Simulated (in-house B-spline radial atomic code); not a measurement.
Radial electron density of the lawrencium ion Lr²⁺, [Xe] 4f14 5d9 5f14 6s2 6p6 7s1 9g1. Level of theory: Dirac-Hartree-Fock, average of configuration, Fermi nucleus of rms radius 5.94651 fm; calculated with an all-electron radial atomic-structure program (B-spline basis).

Columns: r (bohr), 4πr²n(r) (electrons per bohr), bar.

```
0.000194     5.06 #
0.000258    7.667 ##
0.000344    11.43 ##
0.000457    16.66 ####
0.000608    23.96 #####
0.000809    33.94 #######
 0.00108    47.42 ##########
 0.00143    64.28 ##############
  0.0019    85.25 ##################
 0.00253    109.6 ########################
 0.00337    134.9 #############################
 0.00448    156.8 ##################################
 0.00596    170.4 #####################################
 0.00793      171 #####################################
  0.0105    160.4 ###################################
   0.014    148.8 ################################
  0.0187    153.6 #################################
  0.0248    179.5 #######################################
   0.033    203.6 ############################################
  0.0439    193.9 ##########################################
  0.0584    168.5 ####################################
  0.0777      182 #######################################
   0.103    204.4 ############################################
   0.138    163.1 ###################################
   0.183    135.9 #############################
   0.243    155.1 #################################
   0.324    111.8 ########################
   0.431    60.68 #############
   0.573    56.28 ############
   0.762    44.16 ##########
    1.01    26.84 ######
    1.35    14.03 ###
    1.79    5.388 #
    2.39    1.529 
    3.17   0.4967 
    4.22    0.126 
    5.61   0.0238 
    7.47 0.002165 
    9.94  0.01035 
    13.2 0.003584 
    17.6  0.01915 
    23.4 0.004351 
    31.1 0.006914 
    41.4   0.0509 
      55  0.00894 
    73.2 2.668e-05 
    97.4 9.399e-10 
     130 2.299e-15
```

On this grid the curve has 7 maxima, near 0.00793, 0.033, 0.103, 0.243, 9.94, 17.6, 41.4 bohr.

The 9g7/2 radial function P(r) = rR(r), positive near the nucleus, with its small component Q(r) (sign convention: Q ≈ (P' + κP/r)/2c):

```json
{"r (bohr)": "0.324", "P": "0.000264", "Q": "1.817e-05"}
{"r (bohr)": "0.573", "P": "0.0007711", "Q": "2.798e-05"}
{"r (bohr)": "1.01", "P": "0.00218", "Q": "4.848e-05"}
{"r (bohr)": "1.79", "P": "0.009785", "Q": "0.0001392"}
{"r (bohr)": "3.17", "P": "0.05079", "Q": "0.0003809"}
{"r (bohr)": "5.61", "P": "0.1153", "Q": "0.0002743"}
{"r (bohr)": "9.94", "P": "-0.1017", "Q": "-0.0002846"}
{"r (bohr)": "17.6", "P": "0.1384", "Q": "0.0001472"}
{"r (bohr)": "31.1", "P": "-0.08322", "Q": "9.768e-05"}
{"r (bohr)": "55", "P": "0.09458", "Q": "-1.675e-05"}
```

The run behind this took 6.3 s on one thread (processor not recorded).
